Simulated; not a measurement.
`C#CS[SiH3]` + `[CH3][AlH][OH]` → `[CH3][AlH][O][SiH3]` + `C#CS` at 400 K and 1 bar (ligand exchange at the Si–S bond).

Isolated molecules relaxed with PBE0-D4/def2-TZVP; ΔE leaves out vibrations. CCSD(T)/CBS adds triple-zeta CCSD(T) − MP2 to the extrapolated MP2 energy (def2 sets, frozen cores). This one scheme is used for every species. Each species was taken in one conformer, which may not be the lowest.

| species | CCSD(T)/CBS energy (Eh) | H − E (kJ/mol) | S (J/(mol·K)) |
| --- | --- | --- | --- |
| `C#CS[SiH3]` | -765.30294 | 147.6 | 350.1 |
| `[CH3][AlH][OH]` | -358.31021 | 173.0 | 332.2 |
| `[CH3][AlH][O][SiH3]` | -648.63113 | 225.0 | 432.3 |
| `C#CS` | -475.00020 | 91.3 | 281.7 |

H − E and S are ideal-gas, rigid-rotor, harmonic terms from PBE0-D4/def2-TZVP, for one conformer and one mirror image of each species. 1 Eh = 2625.50 kJ/mol, R = 8.31446 J/(mol·K).

Task: By hand: ΔE, ΔH, ΔS and ΔG.

Result: ΔE = (-648.63113) + (-475.00020) − (-765.30294) − (-358.31021) = -0.01818 Eh = -47.7 kJ/mol. Δ(H − E) = 225.0 + 91.3 − 147.6 − 173.0 = -4.3, so ΔH = -52.0 kJ/mol. ΔS = 432.3 + 281.7 − 350.1 − 332.2 = 31.7 J/(mol·K). ΔG = -52.0 − 400 × (31.7)/1000 = -64.7 kJ/mol.

Task: By hand: the equilibrium constant, and the temperature at which ΔG would vanish if ΔH and ΔS stayed fixed.

Result: log₁₀ K = −ΔG/(RT ln 10) = 8.4. ΔH and −TΔS have one sign here, so there is no such temperature.

ΔH outweighs TΔS. A doubt of 5 kJ/mol in ΔE shifts log₁₀ K by 0.7 here. Other conformers and mirror images would add mixing entropy, several J/(mol·K) or more a flexible species. Modes under 60 cm⁻¹, often nearly free rotors, make the harmonic entropy too high. These are equilibria of isolated gas molecules and say nothing of rates. Largest T1 diagnostic: 0.013 (customary marks: 0.02 for closed shells, 0.045 for open ones).

Wall times of runs on species here (5 to 11 atoms): PBE0-D4/def2-TZVP relaxation (4 runs), 15 to 32 s each; PBE0-D4/def2-TZVP vibrational analysis (4 runs), 43 s to 3.6 min each. They ran on 2 threads of Arm Neoverse V1 (where recorded). Some hosts were shared, so the times are rough. The program was a development build.
